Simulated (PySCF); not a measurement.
Values are calculated unless marked as measured or tabulated.
**C2H9GeOSi**

The system: C2H9GeOSi, a small molecule (built as: Ge site whose three back bonds go to CH3, CH2SiH3, OH); neutral, doublet. The structure, one conformer, was relaxed in the gas phase by PBE0-D3(BJ)/def2-SVP. No frequency run checks that it is a minimum.

SMILES: [CH3][Ge]([OH])[CH2][SiH3]

```tsv
atom	x (Å)	y (Å)	z (Å)
Ge1	-1.063	0.404	-0.769
C2	-0.724	-1.261	-1.739
C3	0.642	1.174	-0.119
Si4	1.204	0.358	1.483
O5	-1.980	-0.165	0.672
H6	-0.244	-1.972	-1.049
H7	-0.059	-1.077	-2.595
H8	-1.665	-1.697	-2.101
H9	1.391	1.020	-0.913
H10	0.546	2.260	0.035
H11	0.307	0.751	2.612
H12	1.198	-1.130	1.350
H13	2.596	0.787	1.837
H14	-2.155	0.534	1.312
```

EPR values by unrestricted B3LYP, IGLO-III on C O Si, def2-TZVP-core on Ge, pcH-1 on H (-core: s and p functions uncontracted, three tight s functions added).

Predict g and the largest hyperfine couplings. Where does the spin sit?

g = 1.9975, 2.0021, 2.0142. The spin sits on Ge1 (73 %, bonded to 2 C + 1 O) by Mulliken populations.
```json
{"atom": "Ge1", "isotope": "73Ge", "isotropic (MHz)": "-241.5", "dipolar, principal values (MHz)": "-55.8, 27.6, 28.1"}
{"atom": "C3", "isotope": "13C", "isotropic (MHz)": "60.7", "dipolar, principal values (MHz)": "-10.4, -9.3, 19.7"}
{"atom": "C2", "isotope": "13C", "isotropic (MHz)": "61.6", "dipolar, principal values (MHz)": "-8.4, -7.8, 16.2"}
{"atom": "O5", "isotope": "17O", "isotropic (MHz)": "-13.5", "dipolar, principal values (MHz)": "-37.6, 18.1, 19.5"}
{"atom": "H6", "isotope": "1H", "isotropic (MHz)": "41.4", "dipolar, principal values (MHz)": "-5.2, 0.5, 4.7"}
{"atom": "Si4", "isotope": "29Si", "isotropic (MHz)": "-16.9", "dipolar, principal values (MHz)": "-6.7, 3.1, 3.6"}
```

How do the isotropic couplings move with BHandHLYP?

Ge1 -241.5 to -261.1 MHz, C3 60.7 to 62.9 MHz, C2 61.6 to 63.3 MHz, O5 -13.5 to -18.3 MHz.

Hyperfine couplings lack scalar relativity, which matters from Cu on.

Of two timed runs behind this (inputs of 14 atoms), the shorter took 4 min of wall time and the longer 4.1 min, on one thread of Arm Neoverse V1. The hosts were shared with other jobs.
